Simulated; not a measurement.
Species: Al12Ge, charge 0, multiplicity 1, gas phase. Level: PBE-D3(BJ)/def2-SVPD // B3LYP-D3(BJ)/def2-SVP. The multiplicity was assumed; other spin states weren't computed. The geometry has Ih symmetry (within 0.05 Å) and had no frequency check at the DFT level, so a distortion to lower symmetry isn't ruled out. 1 Ha = 27.2114 eV.

| state (all at the geometry of the parent) | total energy (Ha) |
|---|---|
| parent, N electrons | -4983.41855 |
| N − 1 electrons | -4983.16526 |
| N + 1 electrons | -4983.47777 |

Question: Work out the vertical ionisation energy, the vertical electron affinity, and from them the chemical potential μ = −(IE + EA)/2, the hardness η = IE − EA and the electrophilicity μ²/(2η).

Answer: IE = E(N − 1) − E(N) = 0.25329 Ha = 6.89 eV. EA = E(N) − E(N + 1) = 0.05922 Ha = 1.61 eV. Both are measured against an electron at rest far away. Fundamental gap IE − EA = 5.28 eV. μ = −(6.89 + 1.61)/2 = -4.25 eV. η = 5.28 eV. μ²/(2η) = 1.71 eV.
